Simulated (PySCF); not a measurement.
Here is a job for PySCF.
```python
from pyscf import gto, scf, dft

mol = gto.Mole()
mol.atom = '''
    B     0.882639    0.092840   -0.007377
    N    -0.616010   -0.067843   -0.009475
    H     1.537489   -0.852543    0.171414
    H     1.320212    1.160973   -0.156671
    H    -0.930545    0.076520    0.961326
    H    -0.927964   -1.006052   -0.287862
    H    -1.100315    0.631803   -0.584997
'''
mol.basis = 'aug-cc-pvdz'
mol.charge = 1
mol.spin = 0
mol.verbose = 4
mol.build()

mf = dft.RKS(mol)
mf.xc = 'wb97m_v'
mf = mf.density_fit(auxbasis='def2-universal-jkfit')
mf.kernel()
```

Task: Give the total energy at the level DF-WB97M-V/aug-cc-pVDZ in PySCF.

Result: -82.2890 Eh

Task: What is the computed HOMO-LUMO gap (DF-WB97M-V/aug-cc-pVDZ)?

Result: 12.74 eV

Task: Predict the Mulliken (on the basis functions themselves) charges in atom order from DF-WB97M-V/aug-cc-pVDZ.

Result: B1 -0.97, N2 0.12, H3 0.70, H4 0.70, H5 0.16, H6 0.14, H7 0.14. The diffuse functions of this basis spoil the Mulliken partition, so the negative boron and strongly positive hydrogens on it are an artefact, not the real charge distribution.

Task: What HOMO energy does DF-WB97M-V/aug-cc-pVDZ give?

Result: -18.39 eV

Task: Predict the nuclear repulsion energy from DF-WB97M-V/aug-cc-pVDZ.

Result: 36.9895 Eh
